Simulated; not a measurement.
Neutral rutherfordium inside a hard spherical wall (all orbitals vanish at R), configuration held at [Rn] 5f14 6d2 7s2 and not refilled when levels cross. Calculated with a radial shooting solver on a logarithmic mesh with Libxc functionals: scalar-relativistic Kohn-Sham, PBE, spin-polarised, spherical densities, finite nucleus; open shells are filled with parallel spins first (spin-orbit coupling, left out, can overturn this in heavy ions); Fermi nuclear charge, rms radius 5.95 fm (estimated from 0.836 A^(1/3) + 0.57 fm). Eigenvalues in eV for spin up, with the zero of energy where the potential of the charges vanishes at infinity; a dash marks a level that is unbound or too diffuse for the functional's potential to be trusted. A positive occupied level is held by the wall or, in an anion where self-interaction has pushed it up, behind a barrier. The pressure on the wall is -dE/dV.

R (bohr)  E (hartree)  kinetic (hartree)    e(6p)    e(5f)   e(7s)   e(6d)  e(7p, empty)  e(7d, empty)  pressure (GPa)
free      -38460.9068          48102.539  -33.590  -17.443  -6.192  -2.505        -1.368             -               0
20        -38460.9068          48102.539  -33.590  -17.443  -6.192  -2.505        -1.368         0.684        < 0.0001
15        -38460.9068          48102.539  -33.588  -17.441  -6.190  -2.503        -1.359         1.138        < 0.0001
12        -38460.9066          48102.540  -33.570  -17.423  -6.178  -2.488        -1.304         1.877         0.00227
5         -38460.6859          48103.696  -29.611  -13.242  -2.113   1.393         6.657        21.382            23.8
4         -38460.1677          48105.945  -25.743   -8.944   4.556   6.237        18.095        40.685             139
2.5       -38453.1430          48135.461   -1.799   16.879  66.131  41.253        105.70        157.71            5710

Cost: 7 timed runs behind this took 0.33 to 0.39 s of wall time each (median 0.37 s), on one thread (processor not recorded).
